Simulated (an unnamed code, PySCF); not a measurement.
Gas-phase reaction (SMILES): C=CC [prop-1-ene] + C (CH4) -> C=C (C2H4) [ethene] + CC (C2H6); bond separation energy.

Geometries: B3LYP-D3(BJ)/def2-TZVP minima from the unnamed code. Correlated levels leave the core frozen unless marked. Spin-orbit coupling is left out. Non-relativistic. CBS marks a two-point X^-3 extrapolation of the correlation energy; Hartree-Fock from the larger set. The bracket is a focal-point correction in the basis named. Thermal terms are rigid-rotor harmonic-oscillator values from B3LYP-D3(BJ) frequencies (PySCF) at 298.15 K and 1 atm. 1 Eh = 627.5095 kcal/mol.

```tsv
species	E, RI-MP2/CBS(cc-pVTZ,cc-pVQZ)+[CCSD(T)-MP2]/cc-pVTZ (unnamed code) (Eh)	E, wB97M-V/def2-TZVPD (unnamed code) (Eh)	H - E (Eh)	G - E (Eh)
C=CC	-117.74403	-117.87526	0.08449	0.05447
C (CH4)	-40.46125	-40.49098	0.04840	0.02728
C=C (C2H4)	-78.47961	-78.56640	0.05494	0.03009
CC (C2H6)	-79.71807	-79.79204	0.07887	0.05302
```

### Question
Work out ΔE and ΔH, ΔG, ΔS and the equilibrium constant at 298.15 K at the first level, then ΔH at the second.

### Answer

1. ΔE = [(-78.47961) + (-79.71807)] - [(-117.74403) + (-40.46125)] = 0.00760 Eh = 4.8 kcal/mol at RI-MP2/CBS(cc-pVTZ,cc-pVQZ)+[CCSD(T)-MP2]/cc-pVTZ.
2. The terms H - E add up to 0.00092 Eh, so ΔH = (0.00760 + (0.00092))×627.5095 = 5.3 kcal/mol.
3. The terms G - E add up to 0.00136 Eh, so ΔG = 5.6 kcal/mol, and ΔS = (0.00092 - (0.00136))×627509.5/298.15 = -0.9 cal/(mol K).
4. log10 K = -ΔG/(RT ln 10) = -4.1, with RT ln 10 = 1.3642 kcal/mol.
5. At wB97M-V/def2-TZVPD the same steps give ΔE = 4.9 and ΔH = 5.5 kcal/mol.
6. Tabulated enthalpies of formation (C=CC 4.9 kcal/mol, ATcT 1.112; C (CH4) -17.8 kcal/mol, ATcT 1.112; C=C (C2H4) 12.6 kcal/mol, ATcT 1.112; CC (C2H6) -20.0 kcal/mol, ATcT 1.112) give ΔH = 5.5, so the errors are -0.2 and +0.0 kcal/mol; the tables hold anharmonic motion, scalar relativity, which both levels lack, and core correlation, which the frozen-core level lacks.
